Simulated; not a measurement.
A set of 12 reactions (ligand exchange), with CCSD(T)/CBS values in kJ/mol:

```tsv
reaction	ΔE
`[SiH3][SiH]1CBC1` + `OCCO` → `OCCO[SiH3]` + `B1C[SiH2]C1`	-84.4
`C=C(F)[SiH2][O][AlH2]` + `C[NH][AlH2]` → `C[N]([AlH2])[AlH2]` + `C=C(F)[SiH2]O`	101.1
`CO[SiH2]C#C[SiH](C)OC` + `N[SiH2]F` → `CO[SiH2]N[SiH2]F` + `C#C[SiH](C)OC`	-27.6
`BCO` + `C[SiH2]N` → `BN[SiH2]C` + CH₃OH	-141.5
`[F][Al]([F])[O]CC(F)(F)F` + H₂Se → `[F][Al]([F])[SeH]` + `OCC(F)(F)F`	24.8
`C[SiH2]N[SiH2]F` + `O[SiH](O)O` → `O[SiH](O)O[SiH2]F` + `C[SiH2]N`	-43.9
`[AlH2][O]/C=N\[SiH3]` + `[OH][GeH2][SiH3]` → `[SiH3][O][GeH2][SiH3]` + `N=C[O][AlH2]`	-59.6
`[CH3][Al]([GaH2])[Br]` + `[OH][SbH2]` → `[GaH2][O][SbH2]` + `[CH3][AlH][Br]`	-53.3
`C[B]([SiH3])[SnH3]` + `FCS` → `FC[S][SnH3]` + `CB[SiH3]`	-55.9
`C[SiH2]N[SiH2]F` + `C=N` → `C=N[SiH2]C` + `N[SiH2]F`	20.0
`[SiH3]C1B[SiH2][SiH2]1` + `O[CH2][AlH][Cl]` → `[SiH3]O[CH2][AlH][Cl]` + `B1C[SiH2][SiH2]1`	-78.9
`BN(C)[SiH2]F` + `[OH][Al]([OH])[F]` → `B[O][Al]([OH])[F]` + `CN[SiH2]F`	-0.2
```

Gas-phase electronic energies from the program, PBE0-D4/def2-TZVP geometries. CCSD(T)/CBS adds triple-zeta CCSD(T) − MP2 to the extrapolated MP2 energy (def2 sets, frozen cores). This one scheme is used for every species. DFT in def2-TZVPP. B3LYP here is the variant with VWN-RPA as its local correlation; programs differ in this. def2 core potentials past Kr. For Br, Ga, Ge, Sb, Se, Sn outer-core shells are correlated without core-valence functions, which leaves a few kJ/mol of doubt a bond. Scalar relativity is left out up to krypton. Each species was taken in one conformer, which may not be the lowest. Close contacts that the SMILES don't draw, and that count in the energies: Al···F 2.08 Å in `C=C(F)[SiH2][O][AlH2]`; O···B 1.68 Å in `BCO`; F···Al 2.03 Å in `[F][Al]([F])[O]CC(F)(F)F`.

(1) Give the mean, mean absolute and largest difference (level minus CCSD(T)/CBS, kJ/mol) for: PBE-D4, r2SCAN-D4, B3LYP-D4, ωB97M-V, B2PLYP, r2SCAN, PBE0, B3LYP, HF/def2-TZVPP, MP2/def2-TZVPP, HF/def2-QZVPP, MP2/def2-QZVPP, SCS-MP2/def2-QZVPP, MP2/CBS(def2). (An estimate is asked.)

The largest T1 diagnostic in the set is 0.016, for `[GaH2][O][SbH2]` (customary mark 0.02).

CCSD(T)/CBS is a level of theory with its own doubt, and the functionals carry their triple-zeta basis error, so these figures describe this set and don't rank the functionals.

## Answers

(1) The program gave:
```tsv
level	mean	mean absolute	largest
PBE-D4	5.5	10.0	25.2
r2SCAN-D4	1.3	3.7	6.5
B3LYP-D4	-1.4	2.7	-6.6
ωB97M-V	-0.1	2.2	4.6
B2PLYP	-3.0	3.8	-6.6
r2SCAN	0.9	3.7	7.0
PBE0	2.3	7.2	15.9
B3LYP	-3.1	4.9	-11.4
HF/def2-TZVPP	-12.4	13.2	-27.9
MP2/def2-TZVPP	-1.3	3.2	-12.2
HF/def2-QZVPP	-12.9	14.0	-30.1
MP2/def2-QZVPP	-1.6	3.0	-10.8
SCS-MP2/def2-QZVPP	-3.5	3.9	-12.2
MP2/CBS(def2)	-1.6	3.2	-8.8
```

Wall times of runs on species here (3 to 21 atoms): PBE-D4/def2-TZVPP single point (45 runs), 0.75 to 14 s each on 2 to 4 threads, plus one NVIDIA H100 GPU for 4 of the runs; r2SCAN-D4/def2-TZVPP single point (45 runs), 1.2 to 13 s each on 2 to 4 threads, plus one NVIDIA H100 GPU for 4 of the runs; MP2/def2-QZVPP single point (37 runs), 4 to 54 s each on 2 to 4 threads, plus one NVIDIA H100 GPU for 4 of the runs; PBE0-D4/def2-TZVP vibrational analysis (29 runs), 4.5 s to 3.8 min each on 2 to 4 threads, plus one NVIDIA H100 GPU for 2 of the runs. They ran on various AMD EPYC, Arm Neoverse and Intel Xeon processors (where recorded). Some hosts and some GPUs were shared, so the times are rough. The program was a development build.
